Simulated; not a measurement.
The numbers below are computed, except where a source is named.
Species: Al+. Configuration: [He] 2s1.5 2p6 3s2 3p0.5 (fractional occupations, a model configuration). Level of theory: scalar-relativistic Kohn-Sham, TASK exchange with Perdew-Wang LDA correlation, spin-unpolarised, spherical densities, finite nucleus; meta-GGA in the generalised Kohn-Sham scheme; Fermi nuclear charge, rms radius 3.061 fm (a radial shooting solver on a logarithmic mesh with Libxc functionals).

Radial electron density D(r) = 4 pi r^2 rho(r):

r (bohr),D(r) (e/bohr)
0.003851,0.2402
0.004934,0.3826
0.006273,0.5958
0.008039,0.9325
0.0103,1.441
0.0132,2.190
0.01678,3.218
0.0215,4.666
0.02756,6.538
0.03531,8.774
0.04489,11.07
0.05753,13.15
0.07372,14.36
0.09371,14.19
0.1201,12.61
0.1539,10.35
0.1972,8.801
0.2507,9.023
0.3213,10.74
0.4117,12.20
0.5276,11.53
0.6707,8.623
0.8594,4.847
1.101,2.179
1.411,1.273
1.794,1.297
2.299,1.189
2.946,0.7359
3.745,0.2904
4.799,0.06285
6.15,0.007406
7.881,0.0004743

D(r) has 3 maxima, at r = 0.0811, 0.439, 1.90 bohr, and minima at 0.215, 1.52 bohr, inside which lie 2.20, 9.79 electrons.

Cost: the run behind this needed 0.48 s on one thread (processor not recorded).
